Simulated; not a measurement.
`CCCC(C)(C)CC` + `[OH][Al]([OH])[F]` → `C[O][Al]([OH])[F]` + `CCCC(C)(C)C`  (substitution at a C–C bond)

Computed with an electronic-structure code on PBE0-D4/def2-TZVP structures; ΔE is electronic, products minus reactants. CCSD(T)/CBS is the MP2 limit (def2-TZVPP, def2-QZVPP) plus CCSD(T) − MP2 in def2-TZVPP, frozen cores. This one scheme is used for every species. Functionals use def2-TZVPP. B3LYP here is the variant with VWN-RPA as its local correlation; programs differ in this. One conformer a species, not always the lowest.

| level | ΔE (kJ/mol) | difference from CCSD(T)/CBS |
| --- | --- | --- |
| BLYP-D4 | 47.5 | -12.3 |
| BHLYP-D4 | 47.9 | -11.9 |
| ωB97X-V | 52.5 | -7.3 |
| PBE | 48.8 | -11.0 |
| B3LYP | 41.2 | -18.6 |
| BHLYP | 42.8 | -17.0 |
| CCSD(T)/def2-TZVPP | 58.0 | -1.8 |
| MP2/def2-QZVPP | 65.6 | 5.8 |
| HF/CBS(def2) | 34.2 | -25.6 |
| MP2/CBS(def2) | 66.5 | 6.7 |
| CCSD(T)/CBS | 59.8 | 0 |

Largest T1 diagnostic among the species: 0.012.

From BLYP to BHLYP (50 % exact exchange), in def2-TZVPP and without D4, ΔE moves by +5.0 kJ/mol. In def2-TZVPP, CCSD(T) changes the Hartree–Fock value by +23.3 kJ/mol (the triples alone add +2.6 kJ/mol) and MP2 changes it by +30.0 kJ/mol.

CCSD(T)/CBS has its own doubt, a few kJ/mol and more with outer-core shells, so smaller differences from it don't rank the levels.

Wall times of runs on species here (6 to 26 atoms): BLYP-D4/def2-TZVPP single point (4 runs), 1.5 to 4.3 s each on 2 to 6 threads, plus one NVIDIA H100 GPU for 2 of the runs; PBE0-D4/def2-TZVP vibrational analysis (2 runs), 79 s to 4 min each on 2 threads. The processor wasn't recorded. Some GPUs were shared, so the times are rough. The program was a development build.
